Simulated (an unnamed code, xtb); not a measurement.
One start relaxed at several levels (xtb for GFN2-xTB, else the unnamed code in def2-TZVP; the unnamed code runs restricted): Al4Si2, start arrangement: planar ring, atoms in the order Al-Si-Al-Al-Si-Al.

```xyz
6

Al    -0.1276     1.7785    -1.6325
Si    -2.0518     1.2499    -0.2679
Al    -1.9243    -0.5285     1.3645
Al     0.1276    -1.7785     1.6325
Si     2.0518    -1.2499     0.2679
Al     1.9243     0.5285    -1.3645
```
Charge 0, spin multiplicity 1.

The start has about D2h symmetry, which a relaxation tends to keep; saddle points are then followed down their imaginary modes, and whether a run stops on one can hang on numerical noise. Bonds are judged by distance (1.2 times the sum of covalent radii, 1.32 for bridging hydrogen, 1.5 where pieces are held stiffly; atoms across a flat four-ring of two O, N, S or halogen bridges, and doubly bridged s-block atoms, are not joined).

```tsv
level	first stationary point	lowering from it (kcal/mol)	final structure	point group	Al–Al bonds (Å)	Al–Si bonds (Å)	lowest mode (cm⁻¹)	rough cost (core-s, shared machine)
GFN2-xTB	minimum	0.0	planar, 8 bonds (4 Al with 3 neighbours, 2 Si with 2 neighbours)	D2h	2.570 to 2.713	2.390	75	-
B3LYP (VWN5)-D3(BJ)	first-order saddle, 130i cm⁻¹	2.6	three-dimensional, 8 bonds (4 Al with 3 neighbours, 2 Si with 2 neighbours)	C2h	2.521 to 2.790	2.340	44	700
```

The multiplicity was held at 1; other spin states were not compared, and one may lie lower.
B3LYP (VWN5)-D3(BJ): Another start of this set ends 39.9 kcal/mol lower at this level (three-dimensional, 12 bonds (4 Al with 4 neighbours, 2 Si with 4 neighbours); C2).
